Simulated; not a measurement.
A made-up structure of C2H5NSi, singlet:

| atom | x (Å) | y (Å) | z (Å) |
| --- | --- | --- | --- |
| C1 | -0.6775 | 0.2025 | 1.6883 |
| N2 | -0.1558 | -0.0106 | 0.4022 |
| C3 | 0.2769 | -0.2253 | -0.6542 |
| Si4 | 0.9722 | -0.8743 | -2.2737 |
| H5 | -0.7873 | -0.7484 | 2.2145 |
| H6 | -0.0050 | 0.8507 | 2.2526 |
| H7 | 1.2973 | -2.2564 | -2.2909 |
| H8 | -0.0448 | -0.0456 | -3.0333 |
| H9 | 2.0740 | 0.1648 | -2.2077 |

It is relaxed with PBE-D4/def2-SVP and then PBE0-D4/def2-TZVP. Atoms count as bonded within 1.22 times the sum of their covalent radii (H–H: 0.88 Å). The end point is not checked to be a true minimum.

Q: Does its bonding change? (Judge from chemistry; the calculation decides.)

A: By the calculation: No: no bond forms or breaks.

Where it ends: The first stage lowers the energy by 1.37 eV in 19 steps. It ends as C₂H₅NSi ([CH2][N][C][SiH3]):
C1  (-0.508, 0.096, 1.583)
N2  (0.235, -0.277, 0.611)
C3  (0.981, -0.651, -0.248)
Si4  (0.944, -0.639, -2.092)
H5  (-1.227, -0.600, 1.993)
H6  (-0.386, 1.091, 1.987)
H7  (1.057, -2.053, -2.522)
H8  (-0.283, -0.033, -2.684)
H9  (2.137, 0.124, -2.530)
(Å)

Labels in which every atom is bracketed show which atoms are joined, not bond orders.

For scale, one of the runs: PBE0-D4/def2-TZVP relaxation, 160 basis functions, launched by `dft run in.yaml --threads 2 --pin off --events-out ev --progress --plain --max-ram 4352MiB`. The run took about 52 s on 2 CPU threads of an Arm Neoverse V1 (shared host).
